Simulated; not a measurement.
Reaction (ligand exchange at the Si–N bond): `CBN[SiH3]` + `N[CH2][GeH3]` → `[SiH3]N[CH2][GeH3]` + `CBN`

Isolated molecules relaxed with PBE0-D4/def2-TZVP; ΔE leaves out vibrations. CCSD(T)/CBS adds triple-zeta CCSD(T) − MP2 to the extrapolated MP2 energy (def2 sets, frozen cores). For Ge outer-core shells are correlated without core-valence functions, which leaves a few kJ/mol of doubt a bond. Scalar relativity is left out up to krypton. Each species was taken in one conformer, which may not be the lowest.

```tsv
species	HF/def2-QZVPP energy (Eh)
`CBN[SiH3]`	-410.73552
`N[CH2][GeH3]`	-2171.82345
`[SiH3]N[CH2][GeH3]`	-2461.96065
`CBN`	-120.60079
```

Q: Work out ΔE.

A: ΔE = (-2461.96065) + (-120.60079) − (-410.73552) − (-2171.82345) = -0.00247 Eh = -0.07 eV. CCSD(T)/CBS gives -0.07 eV.

Largest T1 diagnostic among the species: 0.012.

Leaving LDA and LC-ωPBE aside and taking each functional with its dispersion term where it has one, the values, not all of them listed here, spread over 0.04 eV, from BLYP-D4 to ωB97X-V. From BLYP to BHLYP (50 % exact exchange), in def2-TZVPP and without D4, ΔE moves by +0.03 eV.

Wall-clock times of runs on species here (9 to 13 atoms): BLYP-D4/def2-TZVPP single point (4 runs), 1.6 to 2.8 s each; CCSD(T)/def2-TZVPP single point (4 runs), 25 s to 7.4 min each. They ran on 2 to 4 threads of various Arm Neoverse and Intel Xeon processors (where recorded). Some hosts were shared, and the program was a development build.
